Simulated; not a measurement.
Question: The table gives one normalised radial function P(r) = r R(r) of Ra39+ in [Kr] 4d10 4f3 (r in bohr). All-electron calculation, non-relativistic Kohn-Sham, LB94 model potential, spin-polarised, spherical densities, point nucleus; open shells are filled with parallel spins first (spin-orbit coupling, left out, can overturn this in heavy ions); relativity is left out, which matters for an element this heavy. Program: a radial shooting solver on a logarithmic mesh with Libxc functionals.

r         P
0.000816   0.0000
0.001037   0.0000
0.001329   0.0000
0.00169    0.0000
0.002148   0.0000
0.002731   0.0000
0.003472   0.0000
0.004449   0.0000
0.005656   0.0000
0.00719    0.0001
0.00914    0.0002
0.01162    0.0005
0.01489    0.0013
0.01893    0.0032
0.02406    0.0074
0.03059    0.0170
0.03889    0.0376
0.04983    0.0819
0.06335    0.1655
0.08053    0.3147
0.1024     0.5565
0.1301     0.9027
0.1654     1.3196
0.212      1.7094
0.2695     1.8820
0.3426     1.7372
0.4356     1.2976
0.5537     0.7426
0.7096     0.2900
0.902      0.0739
1.147      0.0105

Which n and l does it have? It may be an empty orbital.

Answer: n = 4, l = 3: the number of nodes gives n - l - 1 = 0, the rise at small r (about r^(l+1)) gives l, and the extent must fit the shell. The curve is that of 4f down; the table hardly tells the two spins apart. 4f down (empty): eigenvalue -1734.7 eV, 0 radial nodes, <r> = 0.324 bohr, 90 % of the charge inside 0.486 bohr.

Timing: the calculation behind this took 0.26 s of wall time on one thread (processor not recorded).
